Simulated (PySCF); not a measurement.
Rows and methods have been separated. Pair them.

Species: C3H6ClGeN.
Atom-mapped SMILES: `[CH2:1]=[N:2]/[C:3]([Cl:4])=[CH:5]\[GeH3:6]` (hydrogens: H7, H8 on C1; H9 on C5; H10, H11, H12 on Ge6)

Cartesian coordinates in Å at the PBE0-D3(BJ)/def2-SVP level; atoms count from 1:
```xyz
12
C3H6ClGeN angstrom
C     -2.1513   -0.9226    0.4590
N     -0.9573   -0.5576    0.2330
C     -0.6103    0.7340   -0.1040
Cl    -1.8753    1.9567   -0.2392
C      0.6720    1.0614   -0.3258
Ge     2.0598   -0.2942   -0.1686
H     -3.0086   -0.2309    0.4020
H     -2.3395   -1.9706    0.7230
H      0.9119    2.0941   -0.5902
H      2.1138   -0.8489    1.2634
H      3.4033    0.3884   -0.4950
H      1.8205   -1.4375   -1.1665
```

The closed-shell ground state was solved 7 times with PySCF (density fitting, gas phase), always in the pcSseg-1 basis (163 functions), with these functionals: B3LYP, BHandHLYP, CAM-B3LYP, HF, LC-wPBE, OPBE and mPW1PW91. Relativistic effects, spin–orbit coupling among them, are left out although an element past zinc is present.

| row | total energy (Eh) | HOMO (eV) | LUMO (eV) | dipole (D) |
| --- | --- | --- | --- | --- |
| P | -2709.0582 | -9.98 | 0.24 | 1.20 |
| Q | -2710.0684 | -6.38 | -2.83 | 1.01 |
| R | -2706.0512 | -9.57 | 1.85 | 1.48 |
| S | -2709.7194 | -7.46 | -1.99 | 1.11 |
| T | -2709.6485 | -7.21 | -2.16 | 1.07 |
| U | -2709.6226 | -8.63 | -0.83 | 1.13 |
| V | -2709.4300 | -8.29 | -0.86 | 1.20 |

Which functional belongs to which row?

P = LC-wPBE, Q = OPBE, R = HF, S = mPW1PW91, T = B3LYP, U = CAM-B3LYP, V = BHandHLYP. By rising HOMO–LUMO gap: OPBE (GGA) 3.55 eV; B3LYP (global hybrid, 20 % exact exchange) 5.05 eV; mPW1PW91 (global hybrid, 25 % exact exchange) 5.47 eV; BHandHLYP (global hybrid, 50 % exact exchange) 7.43 eV; CAM-B3LYP (range-separated hybrid) 7.80 eV; LC-wPBE (range-separated hybrid) 10.22 eV; HF (all exact exchange) 11.42 eV. Total energies of different functionals aren't bounds to one another; each is stationary for its own functional.

One conformer stands for the species.

Wall time of the runs with 12 atoms in the input: HF/pcSseg-1 NMR shielding, 16 s; mPW1PW91/pcSseg-1 NMR shielding, 26 s; BHandHLYP/pcSseg-1 NMR shielding, 26 s; B3LYP/pcSseg-1 NMR shielding, 27 s; CAM-B3LYP/pcSseg-1 NMR shielding, 37 s; OPBE/pcSseg-1 NMR shielding, 38 s; LC-wPBE/pcSseg-1 NMR shielding, 47 s. They ran on one thread of Arm Neoverse N1. The times give a sense of scale, and aren't a controlled comparison. The hosts were shared with other jobs.
